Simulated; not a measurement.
Input (PBE0/def2-QZVPP):
A basis named .json is the Basis Set Exchange file of that set.

Input:
```yaml
crystal:
  periodic: [false, false, false]
  atoms:
    - {symbol: C, position_ang: [0.09501344, -0.08067266, 1.26141555]}
    - {symbol: I, position_ang: [0.98121667, 1.55821321, -0.04635199]}
    - {symbol: I, position_ang: [-0.99197291, -1.54908046, -0.09644977]}
basis:
  gaussian:
    orbitals: def2-QZVPP.json
hamiltonian:
  xc: {name: PBE0}
total_charge: -1
magnetization: {spin_polarized: true, initial_magnetization: 1}
```

End of the output:

```
integrals: 0.12 GiB planned
1039 factors; their error is unknown
mean field: 1.55 GiB planned
mean field evaluation 1: about -17236.8744 eV, gradient 1.4e1 eV
mean field evaluation 2: about -17235.9592 eV, gradient 1.9e1 eV
mean field evaluation 4: about -17237.8365 eV, gradient 1.5e0 eV
mean field evaluation 8: about -17237.9352 eV, gradient 2.0e-1 eV
mean field evaluation 16: about -17237.9353 eV, gradient 4.4e-4 eV
mean field -17237.93531906 eV, -633.4824386832 hartree, gradient 2.0e-5 eV, S^2 0.757470; 0 other end points of the search recorded, 0 dependent functions left out
reference -17237.93534156 eV, -633.4824395100 hartree; 29, 28 occupied and 192, 193 virtual orbitals, 1039 factors
Total energy: -17237.93534156 eV, -633.4824395100 hartree
```
